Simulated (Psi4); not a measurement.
C$_{2}$H$_{9}$AlN, charge +1, quintet, at a GFN2-xTB geometry of the parent state (such geometries of metal compounds can be far from the true shape) (a higher spin typed on purpose: for a closed-shell molecule this is an excited state); PBE0/6-31G run with Psi4 1.11.

Psi4 was given this input:
```
memory 2 GB

molecule {
1 5
  Al    0.01199329    0.34667919    0.08755376
  C     1.48758980    0.97761759   -1.04554454
  H     2.45137424    0.54729738   -0.74320267
  H     1.60350287    2.06685546   -1.00634165
  H     1.33428592    0.71009673   -2.09994981
  C    -1.44310664    0.44948260    1.40355889
  H    -2.37780839    0.02622469    1.01099351
  H    -1.66067687    1.48159817    1.70148486
  H    -1.20536768   -0.09981917    2.32396150
  N    -0.05153868   -1.66689595   -0.41781603
  H    -0.72496371   -1.85202661   -1.16430651
  H    -0.33018681   -2.25999863    0.36733153
  H     0.84779964   -2.02138680   -0.75154347
}

set basis 6-31g
set reference uks

energy('pbe0')
print_variables()
```

Q: Predict the main parts of the log of this Psi4 run.

A: 
```
   => Loading Basis Set <=

    Name: 6-31G
    Role: ORBITAL
    Keyword: BASIS

         ---------------------------------------------------------
                                   SCF
               by Justin Turney, Rob Parrish, Andy Simmonett
                          and Daniel G. A. Smith
                              UKS Reference
         ---------------------------------------------------------

  ==> Geometry <==

    Molecular point group: c1
    Full point group: C1

    Geometry (in Angstrom), charge = 1, multiplicity = 5:

       Center              X                  Y                   Z               Mass
    ------------   -----------------  -----------------  -----------------  -----------------
         AL           0.011005252898     0.323380978088     0.081566368116    26.981538530000
         C            1.486601762898     0.954319378088    -1.051531931884    12.000000000000
         H            2.450386202898     0.523999168088    -0.749190061884     1.007825032230
         H            1.602514832898     2.043557248088    -1.012329041884     1.007825032230
         H            1.333297882898     0.686798518088    -2.105937201884     1.007825032230
         C           -1.444094677102     0.426184388088     1.397571498116    12.000000000000
         H           -2.378796427102     0.002926478088     1.005006118116     1.007825032230
         H           -1.661664907102     1.458299958088     1.695497468116     1.007825032230
         H           -1.206355717102    -0.123117381912     2.317974108116     1.007825032230
         N           -0.052526717102    -1.690194161912    -0.423803421884    14.003074004430
         H           -0.725951747102    -1.875324821912    -1.170293901884     1.007825032230
         H           -0.331174847102    -2.283296841912     0.361344138116     1.007825032230
         H            0.846811602898    -2.044685011912    -0.757530861884     1.007825032230

  Running in c1 symmetry.

  Rotational constants: A =      0.20371  B =      0.13168  C =      0.08353 [cm^-1]
  Rotational constants: A =   6107.15084  B =   3947.78552  C =   2504.21453 [MHz]
  Nuclear repulsion =  158.710304534177823

  Charge       = 1
  Multiplicity = 5
  Electrons    = 40
  Nalpha       = 22
  Nbeta        = 18

  ==> Algorithm <==

  SCF Algorithm Type is DF.
  DIIS enabled.
  MOM disabled.
  Fractional occupation disabled.
  Guess Type is SAD.
  Energy threshold   = 1.00e-06
  Density threshold  = 1.00e-06
[...]
      Ntotal   =   40.0000569286 ; deviation = 5.693e-05

   @Spin Contamination Metric:   3.762919248E-03
   @S^2 Expected:                6.000000000E+00
   @S^2 Observed:                6.003762919E+00
   @S   Expected:                2.000000000E+00
   @S   Observed:                2.000000000E+00

    Orbital Energies [Eh]
    ---------------------

    Alpha Occupied:

[...]
      22A     -0.283832

    Alpha Virtual:

[...]
    Beta Occupied:

[...]
    Beta Virtual:

[...]
      58A      1.144853

    Final Occupation by Irrep:
              A
    DOCC [    18 ]
    SOCC [     4 ]
    NA   [    22 ]
    NB   [    18 ]

  @DF-UKS Final Energy:  -377.86688679991227

   => Energetics <=

    Nuclear Repulsion Energy =            158.7103045341778227
    One-Electron Energy =                -824.9098682837934575
    Two-Electron Energy =                 318.0119366057969614
    DFT Exchange-Correlation Energy =     -29.6792596560935493
    Empirical Dispersion Energy =           0.0000000000000000
    VV10 Nonlocal Energy =                  0.0000000000000000
    Total Energy =                       -377.8668867999122654

  UHF NO Occupations:
  HONO-2 :   20  A 1.0000000
  HONO-1 :   21  A 1.0000000
  HONO-0 :   22  A 1.0000000
  LUNO+0 :   23  A 0.0004940
  LUNO+1 :   24  A 0.0004017
  LUNO+2 :   25  A 0.0002384
  LUNO+3 :   26  A 0.0002088

Computation Completed

Properties will be evaluated at   0.000000,   0.000000,   0.000000 [a0]

Properties computed using the SCF density matrix

 Multipole Moments:

 ------------------------------------------------------------------------------------
     Multipole            Electronic (a.u.)      Nuclear  (a.u.)        Total (a.u.)
 ------------------------------------------------------------------------------------

 L = 1.  Multiply by 2.5417464519 to convert [e a0] to [Debye]
 Dipole X            :          0.0223039           -0.0765516           -0.0542477
 Dipole Y            :          0.2026225           -1.8051165           -1.6024940
 Dipole Z            :          0.0630870           -0.4638957           -0.4008087
 Magnitude           :                                                    1.6527485

 ------------------------------------------------------------------------------------

  Variable Map:
  ----------------------------------------------------------------------------
[...]
  Array Variable Map:
  ----------------------------------------------------------------------------
[...]
[...]
```
